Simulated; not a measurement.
One change: `C=C[SiH](O)I` becomes `C=C[SiH](O)S[SiH2]O`.

PBE0-D4/def2-TZVP geometries, multiplicity 1. Each molecule was computed in one conformer, which needn't be the lowest.

Elements past krypton have def2 core potentials.

```csv
property,`C=C[SiH](O)I`
HOMO–LUMO gap (B3LYP/def2-TZVPP) / eV,6.11
size of the dipole moment (B3LYP/def2-TZVPP) / D,1.88
LUMO energy (PBE0/def2-TZVPP) / eV,-0.99
HOMO energy (ωB97M-V/def2-TZVPP) / eV,-9.67
LUMO energy (B3LYP/def2-TZVPP) / eV,-1.19
LUMO energy (ωB97M-V/def2-TZVPP) / eV,1.05
```

(1) What does the change do to each property? (An estimate is asked.)

Results:

(1) The calculation gave: 
| property | `C=C[SiH](O)S[SiH2]O` | shift |
| --- | --- | --- |
| HOMO–LUMO gap (B3LYP/def2-TZVPP) / eV | 6.48 | 0.37 |
| size of the dipole moment (B3LYP/def2-TZVPP) / D | 0.98 | -0.90 |
| LUMO energy (PBE0/def2-TZVPP) / eV | -0.70 | 0.29 |
| HOMO energy (ωB97M-V/def2-TZVPP) / eV | -9.82 | -0.15 |
| LUMO energy (B3LYP/def2-TZVPP) / eV | -0.90 | 0.29 |
| LUMO energy (ωB97M-V/def2-TZVPP) / eV | 1.35 | 0.30 |

With PBE0 the HOMO falls by 0.10 eV and the LUMO rises by 0.29 eV, so the gap widens by about 0.39 eV. PBE moves the HOMO by -0.02 eV and ωB97M-V by -0.15 eV. Dipoles are sizes alone; their direction can turn.

B3LYP here is the variant with VWN-RPA as its local correlation; programs differ in this.

Spin–orbit coupling is left out; it splits and shifts lone-pair levels of the heavy atoms by tenths of an eV.

Positive LUMOs are unbound, so they and the gaps depend on the basis.

Wall times of runs on species here (10 to 15 atoms): PBE0-D4/def2-TZVPP single point (2 runs), 3 to 7 s each on 2 to 4 threads, plus one NVIDIA H100 GPU for one of the runs; PBE0-D4/def2-TZVP vibrational analysis, 2.5 min on 4 threads. They ran on AMD EPYC 7R13 or Arm Neoverse V2. The hosts and some GPUs were shared with other jobs. The program was a development build.
